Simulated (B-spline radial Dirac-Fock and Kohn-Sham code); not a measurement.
# The free tennessine atom: differential elastic cross section for electrons at 300 eV

Method: relativistic (Dirac) partial waves in the static field of the Dirac-Fock atom with Furness-McCarthy exchange, without polarisation or absorption potentials. Computed with an atomic code on a B-spline grid.

```tsv
θ (°)	dσ/dΩ (Å²/sr)	Sherman function
5	46.7	0.005
10	22.7	0.014
15	8.47	0.028
20	2.45	0.042
25	0.459	-0.018
30	0.168	-0.414
35	0.367	-0.218
40	0.497	-0.117
45	0.426	-0.061
50	0.244	-0.005
55	0.0850	0.099
60	0.0141	0.250
65	0.0178	-0.542
70	0.0445	-0.527
75	0.0547	-0.579
80	0.0440	-0.716
85	0.0321	-0.730
90	0.0368	-0.281
95	0.0569	0.062
100	0.0738	0.193
105	0.0695	0.275
110	0.0432	0.404
115	0.0136	0.760
120	0.00539	0.075
125	0.0295	-0.316
130	0.0728	-0.222
135	0.105	-0.177
140	0.101	-0.165
145	0.0596	-0.193
150	0.0127	-0.395
155	0.00972	0.088
160	0.0885	0.055
165	0.250	0.026
170	0.448	0.013
175	0.612	0.005
```

The total elastic cross section is 7.60 Å², the first transport cross section 1.06 Å² and the second, weighted with (3/2) sin²θ, 1.28 Å². The mean deflection is ⟨1 − cos θ⟩ = 0.139, and 5.5 % of the collisions scatter beyond 90°.

On this grid of angles the cross section has minima near 30°, 60°, 85°, 120°, 155°, from interference among the few low partial waves with large phase shifts.
